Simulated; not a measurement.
`C[SiH]1CO1` + H₂S → `S[SiH]1CO1` + CH₄ at 400 K and 1 bar (ligand exchange at the Si–C bond).

Computed with an electronic-structure code on PBE0-D4/def2-TZVP structures; ΔE is electronic, products minus reactants. CCSD(T)/CBS adds triple-zeta CCSD(T) − MP2 to the extrapolated MP2 energy (def2 sets, frozen cores). This one scheme is used for every species. One conformer a species, not always the lowest.

| species | CCSD(T)/CBS energy (Eh) | H − E (kJ/mol) | S (J/(mol·K)) |
| --- | --- | --- | --- |
| `C[SiH]1CO1` | -443.95856 | 226.0 | 333.5 |
| H₂S | -398.97279 | 53.4 | 215.9 |
| `S[SiH]1CO1` | -802.49340 | 155.1 | 340.8 |
| CH₄ | -40.46206 | 131.3 | 197.2 |

H − E and S are ideal-gas, rigid-rotor, harmonic terms from PBE0-D4/def2-TZVP, for one conformer and one mirror image of each species. 1 Eh = 2625.50 kJ/mol, R = 8.31446 J/(mol·K).

Q: By hand: ΔE, ΔH, ΔS and ΔG.

A: ΔE = (-802.49340) + (-40.46206) − (-443.95856) − (-398.97279) = -0.02411 Eh = -63.3 kJ/mol. Δ(H − E) = 155.1 + 131.3 − 226.0 − 53.4 = 7.0, so ΔH = -56.3 kJ/mol. ΔS = 340.8 + 197.2 − 333.5 − 215.9 = -11.4 J/(mol·K). ΔG = -56.3 − 400 × (-11.4)/1000 = -51.7 kJ/mol.

Q: By hand: the equilibrium constant, and the temperature at which ΔG would vanish if ΔH and ΔS stayed fixed.

A: log₁₀ K = −ΔG/(RT ln 10) = 6.8. ΔG = 0 at ΔH/ΔS = 4939 K, far beyond where these terms or the molecules hold.

The number of gas molecules stays the same, so ΔS is small and ΔH decides. A doubt of 5 kJ/mol in ΔE shifts log₁₀ K by 0.7 here. Other conformers and mirror images would add mixing entropy, several J/(mol·K) or more a flexible species. These are equilibria of isolated gas molecules and say nothing of rates. Largest T1 diagnostic: 0.013 (customary marks: 0.02 for closed shells, 0.045 for open ones).

Wall times of runs on species here (3 to 10 atoms): PBE0-D4/def2-TZVP relaxation (4 runs), 0.6 to 30 s each; PBE0-D4/def2-TZVP vibrational analysis (4 runs), 1.7 s to 2.3 min each. They ran on 2 threads of Arm Neoverse V2 (where recorded). Some hosts were shared, and the program was a development build.
